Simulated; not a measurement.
Reactions of C$_{2}$H$_{8}$BNSi (`C=C([SiH3])BN`).

Program: an electronic-structure code. Geometries: PBE0-D4/def2-TZVP. ΔE: electronic, gas phase. CCSD(T)/CBS is the MP2 limit (def2-TZVPP, def2-QZVPP) plus CCSD(T) − MP2 in def2-TZVPP, frozen cores. This one scheme is used for every species, atoms too. DFT in def2-TZVPP. No spin–orbit coupling; open shells (•) take unrestricted orbitals. Spin–orbit coupling would lower the free atoms: a little for B, C, Si. One conformer a species, not always the lowest.

| reaction | CCSD/CBS(def2) (kJ/mol) | r2SCAN-D4 (kJ/mol) | CCSD(T)/CBS(def2) (kJ/mol) |
| --- | --- | --- | --- |
| `C=C([SiH3])BN` → `C=CB(N)[SiH3]` | 24 | 21 | 24 |
| `C=C([SiH3])BN` + `CCN` → `CCNBN` + `C=C[SiH3]` | -79 | -78 | -76 |
| `C=C([SiH3])BN` + H₂O → `C=C(O)[SiH3]` + `BN` | 93 | 79 | 93 |
| `C=C([SiH3])BN` + silanol → `NBO[SiH3]` + `C=C[SiH3]` | -104 | -101 | -100 |
| `C=C([SiH3])BN` → B• + 2 C• + 8 H• + N• + Si• | 4807 | 4889 | 4871 |
| `C=C([SiH3])BN` + H₂ → `C=C[SiH3]` + `BN` | -7 | 3 | -1 |
| `C=C([SiH3])BN` + `N=CO` → `NB/N=C/O` + `C=C[SiH3]` | -49 | -51 | -47 |
| `C=C([SiH3])BN` + `PS` → `NBPS` + `C=C[SiH3]` | 14 | 14 | 14 |
| `C=C([SiH3])BN` + H₂O → `NBO` + `C=C[SiH3]` | -97 | -100 | -93 |
| `C=C([SiH3])BN` + H₂S → `NBS` + `C=C[SiH3]` | -47 | -50 | -46 |

Largest T1 diagnostic: 0.015, for `NB/N=C/O`.

Wall-clock times of runs on species here (2 to 14 atoms): PBE0-D4/def2-TZVPP single point (18 runs), 0.05 to 3.9 s each; PBE0-D4/def2-TZVP vibrational analysis (16 runs), 0.15 s to 3.3 min each. They ran on 2 to 4 threads of various AMD EPYC, Arm Neoverse and Intel Xeon processors (where recorded). Some hosts were shared, and the program was a development build.
